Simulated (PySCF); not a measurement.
[Ac(PH3)]3+ at several levels of theory

Computed with PySCF 2.14.0 (density fitting, no spin-orbit coupling) at the geometry relaxed with PBE0:

```xyz
5
[Ac(PH3)]3+ (singlet)
Ac    0.0000    0.0000   -0.3561
P     0.0000    0.0000    2.7680
H     1.3090    0.0000    3.3295
H    -0.6545    1.1336    3.3295
H    -0.6545   -1.1336    3.3295
```

```json
{"level": "PBE0", "basis": "Ac Stuttgart RSC 1997 with ECP60, P def2-SVP, H def2-SVP", "state": "singlet", "HOMO (eV)": "-22.89", "gap (eV)": "5.33", "charge on Ac1 (e)": "2.39", "population of f-type functions on Ac1 (core shells left out)": "0.06", "dipole about the centre of mass (D)": "3.29", "largest force component (eV/Å)": "0.01"}
{"level": "M06-L", "basis": "the same", "state": "singlet", "HOMO (eV)": "-21.97", "gap (eV)": "3.95", "charge on Ac1 (e)": "2.46", "population of f-type functions on Ac1 (core shells left out)": "0.05", "dipole about the centre of mass (D)": "2.90", "largest force component (eV/Å)": "0.16"}
{"level": "PBE0", "basis": "Ac Stuttgart RSC 1997 with ECP60, P def2-TZVP, H def2-TZVP", "state": "singlet", "HOMO (eV)": "-22.79", "gap (eV)": "5.28", "charge on Ac1 (e)": "2.41", "population of f-type functions on Ac1 (core shells left out)": "0.05", "dipole about the centre of mass (D)": "3.45", "largest force component (eV/Å)": "0.19"}
```

Charges are Mulliken's, which hang on the basis. The relaxation used the grid (50, 194), these runs (75, 302) or, all-electron (x2c bases, spin-free X2C Hamiltonian), (99, 590).

Task: What does PBE with Ac Stuttgart RSC 1997 with ECP60, P def2-SVP, H def2-SVP give here?

Result: state singlet, HOMO (eV) -21.90, gap (eV) 3.42, charge on Ac1 (e) 2.33, population of f-type functions on Ac1 (core shells left out) 0.07, dipole about the centre of mass (D) 3.76, largest force component (eV/Å) 0.27. Time: 8.3 s on 2 threads of Arm Neoverse V1, with other jobs on the host, from an already converged density.

In the first row's basis the gap widens with exact exchange: 3.4 to 4.0 eV for PBE, M06-L (none); 5.3 eV for PBE0 (a fixed share).
